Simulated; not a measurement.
Values are calculated unless marked as measured or tabulated.
Problem. Ra14+, configuration [Xe] 4f14 5d6. Code: a radial shooting solver on a logarithmic mesh with Libxc functionals. Model: non-relativistic Kohn-Sham, LDA (Slater exchange, Perdew-Wang correlation), spin-unpolarised, spherical densities, point nucleus; relativity is left out, which matters for an element this heavy. Some entries of the table are withheld. Estimate them.

| orbital | occ. | eigenvalue (eV) | <1/r> (bohr^-1) |
|---|---|---|---|
| 1s | 2 | -91750.54 | 87.40 |
| 2s | 2 | -15948.18 | 20.68 |
| 2p | 6 | -15415.55 | 20.73 |
| 3s | 2 | -4122.376 | 8.105 |
| 3p | 6 | (1) | 8.070 |
| 3d | 10 | -3379.618 | 8.017 |
| 4s | 2 | -1176.849 | 3.636 |
| 4p | 6 | -1059.707 | 3.559 |
| 4d | 10 | -841.6691 | 3.402 |
| 4f | 14 | -541.5426 | 3.147 |
| 5s | 2 | -418.1257 | 1.700 |
| 5p | 6 | (2) | 1.621 |
| 5d | 6 | -293.7618 | 1.454 |

Solution. 
(1) 3p eigenvalue (eV): -3863.831
(2) 5p eigenvalue (eV): -373.0209

The calculation behind this took 0.11 s (wall time) on one thread (processor not recorded).
